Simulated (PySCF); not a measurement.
A species of formula C2H11NSi3 has this rotational fingerprint, computed with PBE0-D3(BJ)/def2-SVP geometry optimisation, gas phase (PySCF):

| Quantity | Value |
| --- | --- |
| Rotational constants | A = 3144, B = 1130, C = 1034 MHz |
| Dipole components | \|μa\| = 0.51 D, \|μb\| = 1.00 D, \|μc\| = 0.05 D |
| Inertial defect | -119.45 u·Å² |
| κ | -0.91 |

**Question.** Which structure is it? (One computed conformer of each.)
A. `[SiH3:1][NH:2][SiH:3]1[CH2:4][SiH2:5][CH2:6]1` with Si1–N2–Si3–C4 -28°
B. `[CH3:1]/[N:2]=[CH:3]/[SiH:4]([SiH3:5])[SiH3:6]` with N2–C3–Si4–Si5 -8°

**Answer.** A. It is [SiH3]N[SiH]1C[SiH2]C1, a near-prolate asymmetric top, point group C1. The candidates at the same level (rigid rotor, commonest isotopes):

```tsv
SMILES	A (MHz)	B (MHz)	C (MHz)	μa (D)	μb (D)	μc (D)	Δ (u·Å²)	point group	rotor
[SiH3]N[SiH]1C[SiH2]C1	3144	1130	1034	0.51	1.00	0.05	-119.45	C1	near-prolate asymmetric top
C/N=C/[SiH]([SiH3])[SiH3]	1901	1115	793.6	1.14	1.39	0.38	-82.02	C1	asymmetric top
```

`C/N=C/[SiH]([SiH3])[SiH3]` has A 40 % too low. No structure here is proved a minimum.

Cost: of two timed runs behind this (PBE0-D3(BJ)/def2-SVP geometry optimisation; inputs of 17 atoms), the shorter took 4.2 min of wall time and the longer 4.3 min, on one thread of Arm Neoverse N1 (where recorded). Some hosts were shared, so the times are rough.
